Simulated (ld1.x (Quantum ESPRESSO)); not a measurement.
## Scattering properties, TM potential for bismuth

| Property | Result |
| --- | --- |
| Element | Bi (Z = 83) |
| Generator | ld1.x (Quantum ESPRESSO) 7.5 |
| Type | norm-conserving Troullier–Martins (Kleinman–Bylander form) |
| Functional | LDA (PZ) |
| Relativity | scalar-relativistic |
| Frozen core | [Kr] 4d10 4f14 5s2 |
| Valence charge | 21 |
| Reference configuration | 5p6 5d10 6s2 6p3 |
| Partial waves | 6s (bound): rc 1.50 bohr; 5p (bound): rc 0.95 bohr; 5d (bound): rc 1.65 bohr |
| Local potential | the d channel |
| Core correction | none |

Occupied shells without a wave of their own: 6p. They enter only through the test configuration that unscreens the potential.

The phase is arctan(r·u′/u) with u = r·R(r), unwrapped; energies in Ry, scanned from -9 to 5 Ry. A pole is an energy at which the radial function vanishes at the test radius. The pseudo phase is shifted by a multiple of π to meet the all-electron one at the reference energy, and phase errors are pseudo minus all-electron; the curves can meet again beyond the range given. Levels narrower than the energy grid can be missing from the lists of poles.

Question: For each channel, where are the poles, and over which energies does the pseudopotential scatter like the atom?

Answer:

```tsv
channel	radius (bohr)	reference energy (Ry)	poles, all-electron	poles, pseudo	unbroken range about the reference energy with phases within 0.05 rad	phase error 1 Ry above the reference energy (rad)
s	1.80	-1.08	none	-6.04	above -5.3	+0.003
p	1.80	-7.05	-6.72	-6.72	below 0.3	+0.001
d	1.80	-2.00	-0.83	-0.83	below 4.4	-0.001
```

Note: ghost states, extra bound levels that the all-electron valence spectrum of the same l lacks: p at -6283.2 eV, s at -83.5 eV. A true bound ghost makes a file unfit for plane-wave use.

Phases in the s channel:

| E (Ry) | all-electron | pseudo |
| --- | --- | --- |
| -9.00 | 1.368 | 4.475 |
| -8.76 | 1.363 | 4.469 |
| -8.52 | 1.357 | 4.462 |
| -8.28 | 1.352 | 4.455 |
| -8.04 | 1.346 | 4.446 |
| -7.80 | 1.341 | 4.437 |
| -7.56 | 1.335 | 4.425 |
| -7.32 | 1.328 | 4.410 |
| -7.08 | 1.321 | 4.390 |
| -6.84 | 1.315 | 4.359 |
| -6.60 | 1.307 | 4.295 |
| -6.36 | 1.299 | 4.046 |
| -6.12 | 1.290 | 1.754 |
| -5.88 | 1.281 | 1.428 |
| -5.64 | 1.271 | 1.355 |
| -5.40 | 1.260 | 1.317 |
| -5.16 | 1.248 | 1.291 |
| -4.92 | 1.235 | 1.268 |
| -4.68 | 1.220 | 1.247 |
| -4.44 | 1.204 | 1.226 |
| -4.20 | 1.186 | 1.204 |
| -3.96 | 1.165 | 1.181 |
| -3.72 | 1.141 | 1.155 |
| -3.48 | 1.115 | 1.126 |
| -3.24 | 1.083 | 1.093 |
| -3.00 | 1.046 | 1.055 |
| -2.76 | 1.003 | 1.010 |
| -2.52 | 0.950 | 0.956 |
| -2.28 | 0.886 | 0.890 |
| -2.04 | 0.806 | 0.809 |
| -1.80 | 0.706 | 0.708 |
| -1.56 | 0.580 | 0.581 |
| -1.32 | 0.421 | 0.422 |
| -1.08 | 0.227 | 0.227 |
| -0.84 | 0.002 | 0.003 |
| -0.60 | -0.235 | -0.234 |
| -0.36 | -0.460 | -0.457 |
| -0.12 | -0.654 | -0.651 |
| 0.12 | -0.813 | -0.809 |
| 0.36 | -0.939 | -0.936 |
| 0.60 | -1.039 | -1.036 |
| 0.84 | -1.118 | -1.116 |
| 1.08 | -1.183 | -1.181 |
| 1.32 | -1.236 | -1.235 |
| 1.56 | -1.280 | -1.279 |
| 1.80 | -1.317 | -1.317 |
| 2.04 | -1.349 | -1.350 |
| 2.28 | -1.376 | -1.378 |
| 2.52 | -1.400 | -1.403 |
| 2.76 | -1.421 | -1.425 |
| 3.00 | -1.440 | -1.445 |
| 3.24 | -1.457 | -1.463 |
| 3.48 | -1.473 | -1.480 |
| 3.72 | -1.487 | -1.495 |
| 3.96 | -1.499 | -1.509 |
| 4.20 | -1.511 | -1.522 |
| 4.44 | -1.522 | -1.535 |
| 4.68 | -1.533 | -1.547 |
| 4.92 | -1.542 | -1.559 |

Timing: the calculation behind this took 2.7 s of wall time on one thread (processor not recorded).
